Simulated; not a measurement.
Mean bond length (Å) of eight compounds of closed-shell metals: PBE-D3(BJ) beside B3LYP-D3(BJ), computed with an electronic-structure code for isolated molecules in the bases named; differences from unrounded values. The eight are the first of their class met in an unordered collection, after screening for sound electronic states; none was chosen by its value. Each level has its own optimised geometry.

```csv
molecule,basis,B3LYP-D3(BJ)
"Al(All)(Cl)(H) (C3H6AlCl), SMILES C=C[CH2][AlH][Cl]",def2-SVP,1.484
"Ga(Cl)2(SiH3) (Cl₂GaH₃Si), SMILES [SiH3][Ga]([Cl])[Cl]",def2-SVP,1.867
"Al(H)(Me)(NCO) (C₂H₄AlNO), SMILES [AlH]([N]=C=O)[CH3]",def2-SVP,1.375
"C₂H₇AlO₂, SMILES C[O][AlH][O]C",def2-SVP,1.307
"Be(SMe)(GeH3) (CH6BeGeS), SMILES C[S][Be][GeH3]",def2-SVP,1.543
"Zn(OMe)(SH) (CH₄OSZn), SMILES C[O][Zn][SH]",def2-SVP,1.434
"Ga(H)(F)2(AsH3) (AsF2GaH4), SMILES [AsH3].[F][GaH][F] (of its parts, which are bonded in the computed structure), neutral, multiplicity 1",def2-SVP,1.762
"AlFH4O2SSi, SMILES [SiH2]([S][Al]([OH])[OH])F",def2-SVP,1.638
```

**Question.** Estimate the PBE-D3(BJ) values and say how PBE-D3(BJ) differs from B3LYP-D3(BJ) over the set. (The exact figures need the calculation; the answer reports its results.)

**Answer.** 
```json
[
 {"molecule": "Al(All)(Cl)(H) (C3H6AlCl), SMILES C=C[CH2][AlH][Cl]", "PBE-D3(BJ)": "1.482", "difference": "-0.002"},
 {"molecule": "Ga(Cl)2(SiH3) (Cl₂GaH₃Si), SMILES [SiH3][Ga]([Cl])[Cl]", "PBE-D3(BJ)": "1.874", "difference": "0.007"},
 {"molecule": "Al(H)(Me)(NCO) (C₂H₄AlNO), SMILES [AlH]([N]=C=O)[CH3]", "PBE-D3(BJ)": "1.384", "difference": "0.009"},
 {"molecule": "C₂H₇AlO₂, SMILES C[O][AlH][O]C", "PBE-D3(BJ)": "1.316", "difference": "0.009"},
 {"molecule": "Be(SMe)(GeH3) (CH6BeGeS), SMILES C[S][Be][GeH3]", "PBE-D3(BJ)": "1.549", "difference": "0.006"},
 {"molecule": "Zn(OMe)(SH) (CH₄OSZn), SMILES C[O][Zn][SH]", "PBE-D3(BJ)": "1.440", "difference": "0.006"},
 {"molecule": "Ga(H)(F)2(AsH3) (AsF2GaH4), SMILES [AsH3].[F][GaH][F] (of its parts, which are bonded in the computed structure), neutral, multiplicity 1", "PBE-D3(BJ)": "1.768", "difference": "0.006"},
 {"molecule": "AlFH4O2SSi, SMILES [SiH2]([S][Al]([OH])[OH])F", "PBE-D3(BJ)": "1.650", "difference": "0.012"}
]
```
PBE-D3(BJ) lies below B3LYP-D3(BJ) in 1 and above it in 7 of the eight; the mean signed difference is 0.007 and the largest 0.012 Å.
